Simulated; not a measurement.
Correlation energies from several functionals, in hartree. Species: Au51+ [Ar] 3d10; Th4+ [Rn]; Cs+ [Xe]; B+ [He] 2s2. All-electron calculation, non-relativistic Kohn-Sham, PBE, spin-polarised, spherical densities, point nucleus. Program: a radial shooting solver on a logarithmic mesh with Libxc functionals. Every spin shell is full or empty, so the densities are truly spherical. Functionals are evaluated on that one density, not self-consistently.

| functional | Au51+ | Th4+ | Cs+ | B+ |
|---|---|---|---|---|
| PW92 | -3.6709 | -9.2452 | -5.2404 | -0.25217 |
| VWN5 | -3.6824 | -9.2817 | -5.2627 | -0.25314 |
| PZ | -3.6852 | -9.2568 | -5.2411 | -0.25197 |
| PBEsol | -1.9192 | -6.0976 | -3.3312 | -0.11270 |
| LYP | -1.5716 | -4.7584 | -2.7713 | -0.10693 |
| AM05 | -3.4171 | -8.7299 | -4.8891 | -0.22108 |
| TPSS | -1.6698 | -5.4523 | -2.9509 | -0.093528 |
| SCAN | -1.6538 | -5.4774 | -2.9371 | -0.091128 |
| r2SCAN | -1.6592 | -5.4988 | -2.9562 | -0.091379 |
| B95 | -2.4244 | -6.8370 | -3.6079 | -0.10625 |
| Tao-Mo | -1.6088 | -5.3392 | -2.8514 | -0.070574 |

Timing: 4 timed runs behind this took 0.13 to 0.43 s of wall time each, on one thread (processor not recorded).
